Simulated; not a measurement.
Program: an electronic-structure code. Geometries: PBE0-D4/def2-TZVP. ΔE: electronic, gas phase. CCSD(T)/CBS is the MP2 limit (def2-TZVPP, def2-QZVPP) plus CCSD(T) − MP2 in def2-TZVPP, frozen cores. DFT in def2-TZVPP. Elements past krypton have def2 core potentials. For Ge, In outer-core shells are correlated without core-valence functions, which leaves a few kJ/mol of doubt a bond. Scalar relativity is left out up to krypton. Each species was taken in one conformer, which may not be the lowest.

Reaction (redistribution): `C[O][In]([F])[Cl]` + `CC(C)(C)[O][Ge][F]` → `CC(C)(C)[O][In]([F])[Cl]` + `C[O][Ge][F]`

```csv
level,ΔE (kJ/mol)
revPBE-D4,-11.4
BHLYP-D4,-9.7
CAM-B3LYP-D4,-9.3
ωB97M-V,-11.9
BLYP,-8.1
r2SCAN0,-12.1
MP2/def2-SVP,-13.8
HF/CBS(def2),-5.2
```

Q: What does CCSD(T)/CBS give? (An estimate is asked.)

A: The calculation gave: -15.0 kJ/mol. The listed levels differ from it by 3.6, 5.3, 5.7, 3.1, 6.9, 2.9, 1.2, 9.8 kJ/mol.

Largest T1 diagnostic among the species: 0.016.

Leaving LDA and LC-ωPBE aside and taking each functional with its dispersion term where it has one, the values, not all of them listed here, spread over 4.7 kJ/mol, from B97M-V to CAM-B3LYP-D4. LDA lies −4.4 kJ/mol from PBE without D4. In def2-TZVPP, CCSD(T) changes the Hartree–Fock value by −8.0 kJ/mol (the triples alone add −1.3 kJ/mol) and MP2 changes it by −9.0 kJ/mol.

CCSD(T)/CBS has its own doubt, a few kJ/mol and more with outer-core shells, so smaller differences from it don't rank the levels.

Wall-clock times of runs on species here (7 to 17 atoms): revPBE-D4/def2-TZVPP single point (4 runs), 1.8 to 2.6 s each on 2 to 4 threads, plus one NVIDIA H100 GPU for 2 of the runs; PBE0-D4/def2-TZVP vibrational analysis (3 runs), 89 s to 2 min each on 2 to 4 threads, plus one NVIDIA H100 GPU for one of the runs. The processor was Arm Neoverse V1 (where recorded). Some hosts and some GPUs were shared, and the program was a development build.
